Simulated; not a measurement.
Reactions of CH₅BO₂Te (`C[Te]B(O)O`).

Isolated molecules relaxed with PBE0-D4/def2-TZVP; ΔE leaves out vibrations. CCSD(T)/CBS is the MP2 limit (def2-TZVPP, def2-QZVPP) plus CCSD(T) − MP2 in def2-TZVPP, frozen cores. This one scheme is used for every species. DFT in def2-TZVPP. B3LYP here is the variant with VWN-RPA as its local correlation; programs differ in this. Triplets are unrestricted, without spin–orbit coupling. Elements past krypton have def2 core potentials. For Br, Ge, In, Te outer-core shells are correlated without core-valence functions, which leaves a few kJ/mol of doubt a bond. Scalar relativity is left out up to krypton. Each species was taken in one conformer, which may not be the lowest. Close contacts that the SMILES don't draw, and that count in the energies: O···B 1.68 Å in `BCO`.

```csv
reaction,ωB97M-V (kJ/mol),B3LYP-D4 (kJ/mol),CCSD(T)/CBS(def2) (kJ/mol)
`C[Te]B(O)O` + trifluoromethane → `OB(O)[Te]C(F)(F)F` + CH₄,4,2,14
`C[Te]B(O)O` + `CC=N` → `C[Te]C(C)=N` + `OBO`,53,44,49
`C[Te]B(O)O` → `[CH2]` (triplet) + `OB(O)[TeH]`,447,440,451
`C[Te]B(O)O` + `COC(C)=N` → `C[Te]C(C)=N` + `COB(O)O`,-54,-63,-63
`C[Te]B(O)O` + ethane → `CC[Te]B(O)O` + CH₄,-6,-7,-8
`C[Te]B(O)O` + `CC(C)[O][Al]([CH3])[F]` → `CC(C)[Te]B(O)O` + `C[O][Al]([CH3])[F]`,27,24,22
`C[Te]B(O)O` + GeH₄ → `C[Te][GeH3]` + `OBO`,-27,-30,-27
`C[Te]B(O)O` + `C[SiH2]C(F)Br` → `C[SiH2][Te]B(O)O` + `CC(F)Br`,-92,-89,-92
`C[Te]B(O)O` + `BCO` → `B[Te]C` + `OCB(O)O`,-51,-60,-58
`C[Te]B(O)O` + `[SH][InH2]` → `C[S][InH2]` + `OB(O)[TeH]`,33,32,36
```

Largest T1 diagnostic: 0.015, for `B[Te]C`.

Wall-clock times of runs on species here (3 to 17 atoms): PBE0-D4/def2-TZVPP single point (26 runs), 0.25 to 31 s each on 2 to 4 threads, plus one NVIDIA H100 GPU for 5 of the runs; PBE0-D4/def2-TZVP vibrational analysis (17 runs), 1.7 s to 3.7 min each on 2 to 4 threads, plus one NVIDIA H100 GPU for one of the runs. They ran on various AMD EPYC, Arm Neoverse and Intel Xeon processors (where recorded). Some hosts and some GPUs were shared with other jobs. The program was a development build.
